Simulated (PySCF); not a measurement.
C2H7AlN2Sn.
Numbering: `[CH2:1]=[N:2][AlH2-:3][N+:4]#[C:5][SnH3:6]` (hydrogens: H7, H8 on C1; H9, H10 on Al3; H11, H12, H13 on Sn6)

Computed, not measured: PySCF, PBE0-D3(BJ)/def2-SVP geometry optimisation, gas phase, def2 core potentials past Kr.

List the bond lengths, angles and torsions at this level.

```csv
bond,length (Å)
C1=N2,1.245
N2–Al3,1.844
Al3–N4,2.035
N4≡C5,1.160
C5–Sn6,2.150
C1–H7,1.134
C1–H8,1.111
"Al3–H9, Al3–H10",1.593
"Sn6–H11, Sn6–H12, Sn6–H13",1.699
```

Bonds in one row agree within 0.01 Å and their mean is given. A selection of angles:
```csv
angle,degrees
N2–C1–H7,124.1
N2–C1–H8,123.3
H7–C1–H8,112.6
C1–N2–Al3,138.4
N2–Al3–N4,92.9
N2–Al3–H9,114.1
N4–Al3–H9,103.9
H9–Al3–H10,121.7
Al3–N4–C5,152.4
N4–C5–Sn6,176.7
C5–Sn6–H11,104.6
C5–Sn6–H12,104.1
H11–Sn6–H12,113.8
H12–Sn6–H13,114.8
```

Torsions: C1–N2–Al3–N4 0° (synperiplanar); N2–Al3–N4–C5 0° (synperiplanar).

The C–N distances run from 1.160 Å (N4≡C5, drawn triple) to 1.245 Å (C1=N2, drawn double), a spread of 0.085 Å. Sn6 (tin bonded to C and 3 H) is distorted tetrahedral (angles from 104.1° to 114.8°). Of the pairs four or more bonds apart, C5···H7 is among the closest relative to their van der Waals radii: 2.52 Å, 87 % of the sum of Bondi's values. The 6 heavy atoms lie in one plane (0.002 Å rms). Al3 (aluminium bonded to 2 N and 2 H) has angles from 92.9° to 121.7°. The Al–N distances run from 1.844 Å (N2–Al3, drawn single) to 2.035 Å (Al3–N4, drawn single), a spread of 0.191 Å. N2 (C=N nitrogen) is bent (angle 138.4°).

Point group: Cs (tolerance 0.08 Å). Not checked by PBE0-D3(BJ)/def2-SVP frequencies. The numbers are those of one conformer.

The PBE0-D3(BJ)/def2-SVP geometry optimisation behind this (13 atoms in its input) needed 58 s on one thread of Arm Neoverse V2, with a peak memory of 0.54 GiB. The host was shared with other jobs, which can slow a run.
